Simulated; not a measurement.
Values are calculated unless marked as measured or tabulated.
All-electron atom: the bohrium ion Bh+ in [Rn] 5f14 6d4 7s1 7p1 (not the ground configuration). Code: a radial shooting solver on a logarithmic mesh with Libxc functionals. Model: scalar-relativistic Kohn-Sham, PBE, spin-polarised, spherical densities, finite nucleus; open shells are filled with parallel spins first (spin-orbit coupling, left out, can overturn this in heavy ions); Fermi nuclear charge, rms radius 5.97 fm (estimated from 0.836 A^(1/3) + 0.57 fm).

Normalised radial functions P(r) = r R(r), r in bohr:

r           5f up  7s down
0.001997   0.0000   0.0586
0.00275    0.0000   0.0630
0.003787   0.0000   0.0637
0.005257   0.0000   0.0577
0.007239   0.0001   0.0420
0.009969   0.0004   0.0143
0.01373    0.0013  -0.0246
0.01906    0.0039  -0.0671
0.02625    0.0111  -0.0913
0.03614    0.0304  -0.0711
0.04977    0.0765   0.0063
0.06854    0.1732   0.1021
0.09515    0.3454   0.1150
0.131      0.5554  -0.0203
0.1805     0.6720  -0.1674
0.2485     0.4806  -0.0774
0.345     -0.1263   0.1916
0.4751    -0.8437   0.1757
0.6542    -1.2048  -0.1938
0.901     -1.0455  -0.3582
1.241     -0.6358   0.0022
1.722     -0.2726   0.5349
2.372     -0.0832   0.7320
3.267     -0.0162   0.5339
4.498     -0.0017   0.2269
6.245     -0.0001   0.0542
8.6       0.0000   0.0069
11.84     0.0000   0.0004

5f up: eigenvalue -47.660 eV, 1 radial node at r = 0.326 bohr, <r> = 0.832 bohr, 90 % of the charge inside 1.28 bohr. 7s down (empty): eigenvalue -13.809 eV, 6 radial nodes at r = 0.0113, 0.0488, 0.126, 0.273, 0.561, 1.24 bohr, <r> = 2.63 bohr, 90 % of the charge inside 3.77 bohr.

Run time: the run behind this took 0.47 s of wall time on one thread (processor not recorded).
